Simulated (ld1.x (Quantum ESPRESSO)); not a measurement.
**What the settings do to the RRKJ potential of neptunium**

Base potential:

| Item | Value |
| --- | --- |
| Element | neptunium (Np) |
| Generator | ld1.x (Quantum ESPRESSO) 7.5 |
| Type | norm-conserving RRKJ (Kleinman–Bylander form) |
| Functional | LDA (PZ) |
| Relativity | scalar-relativistic |
| Frozen core | [Xe] 4f14 5d10 |
| Valence charge | 15 |
| Reference configuration | 5f4 6s2 6p6 6d1 7s2 7p0 |
| Partial waves | 6s (bound): rc 2.30 bohr; 6p (bound): rc 2.10 bohr; 6d (bound): rc 3.30 bohr; 5f (bound): rc 1.50 bohr |
| Local potential | all-electron potential smoothed inside 2.35 bohr (lloc = -2) |
| Core correction | none |

Occupied shells without a wave of their own: 7s. They enter only through the test configuration that unscreens the potential.

All-electron outer shells of the reference configuration (LDA (PZ), scalar-relativistic, ld1.x):

```
shell  level (eV)  outermost node (bohr)  outermost maximum (bohr)
   5p     -217.31                   0.40                      0.69
   5d     -104.67                   0.42                      0.78
   6s      -50.18                   0.76                      1.31
   6p      -24.13                   0.87                      1.58
   7s       -4.48                   1.71                      3.38
   5f       -4.41                   0.43                      1.02
   6d       -2.42                   1.05                      2.38
   7p       -1.21                   2.17                      4.92
```

Cutoffs, loose and tight: the cutoffs (Ry, on a coarse ladder) from which the occupation-weighted sum of valence levels, in a spherical-Bessel basis at the reference potential, stays within 10 and 1 mRy of its value at 400 Ry. They do not see the model core or the augmentation charge, which bear on the density cutoff. Test errors are all-electron minus pseudo excitation energies from the reference, over the configurations 5f4 6s2 6p6 6d1 7s1 7p0; 5f4 6s2 6p6 6d1 7s0 7p0; 5f4 6s2 6p6 6d0 7s0 7p0; 5f4 6s2 6p6 6d1 7s0 7p2; 5f4 6s2 6p6 6d0 7s2 7p0; 5f4 6s2 6p6 6d2 7s1 7p0; 5f5 6s2 6p6 6d0 7s2 7p0 (two spin-polarised tests are not counted in the largest error). A dash means not determined; rows that change the core or the reference have their own tests.

Cutoffs are not given where the Bessel-basis levels miss the radial ones by over 6 mRy, ghosts where they miss by over 20 mRy; a channel whose overlap is not positive is not tested.

```tsv
change	outcome	cutoff, loose	cutoff, tight	bound ghosts	largest test error (meV)
base	generated, misses its reference levels by 2.94 eV	–	–	not determined	no test is counted, since the test run did not reproduce the reference configuration
type PAW; waves now 6s (bound): rcut 2.00, rcutus 2.30 bohr; 7s (bound): rcut 2.00, rcutus 2.30 bohr; 6p (bound): rc 2.10 bohr; 7p (bound): rc 2.10 bohr; 6d (bound): rcut 2.85, rcutus 3.30 bohr; 6d channel at 0.6 Ry: rcut 2.85, rcutus 3.30 bohr; 5f (bound): rcut 1.30, rcutus 1.50 bohr; 5f channel at 0.4 Ry: rcut 1.30, rcutus 1.50 bohr; local potential all-electron potential smoothed inside 1.65 bohr (lloc = -1); core correction a·sin(br)/r model core, default radius (ld1.x builds one for every PAW set, though the input has nlcc=.false.); augmentation BESSEL, radius 1.40 bohr	failed: compute_chi: n is too large	–	–	–	–
wave 5f (bound): rc 1.50 bohr becomes 5f (bound): rc 1.52 bohr	generated, misses its reference levels by 2.94 eV	–	–	not determined	no test is counted, since the test run did not reproduce the reference configuration
functional PBE	generated, misses its reference levels by 3.76 eV	–	–	not determined	no test is counted, since the test run did not reproduce the reference configuration
local potential all-electron potential smoothed inside 1.72 bohr (lloc = -2)	generated, misses its reference levels by 0.79 eV	80 Ry	100 Ry	none	-3695
wave 6p (bound): rc 2.10 bohr becomes 6p (bound): rc 2.12 bohr	generated, misses its reference levels by 2.94 eV	–	–	not determined	no test is counted, since the test run did not reproduce the reference configuration
wave 6s (bound): rc 2.30 bohr becomes 6s (bound): rc 2.12 bohr	failed: run_pseudo: Errors in PS-KS equation	–	–	–	–
wave 6d (bound): rc 3.30 bohr becomes 6d (bound): rc 3.70 bohr	generated, misses its reference levels by 2.94 eV	–	–	not determined	no test is counted, since the test run did not reproduce the reference configuration
```

Q: What comes out with this change to the base: fully relativistic?

A: outcome: failed: compute_phi: phi has nodes before r_c. Cause: the RRKJ expansion in Bessel functions gave a pseudo-wave with a node inside its radius.

Q: What comes out with this change to the base: local potential the s channel?

A: outcome: generated, misses its reference levels by 1.52 eV; bound ghosts: not determined; largest test error (meV): no test is counted, since the test run did not reproduce the reference configuration.

Time and hardware: 10 timed runs behind this (3 unconverged or failed) lasted 0.2 to 5.6 s of wall time each (median 4.5 s), on one thread (processor not recorded).
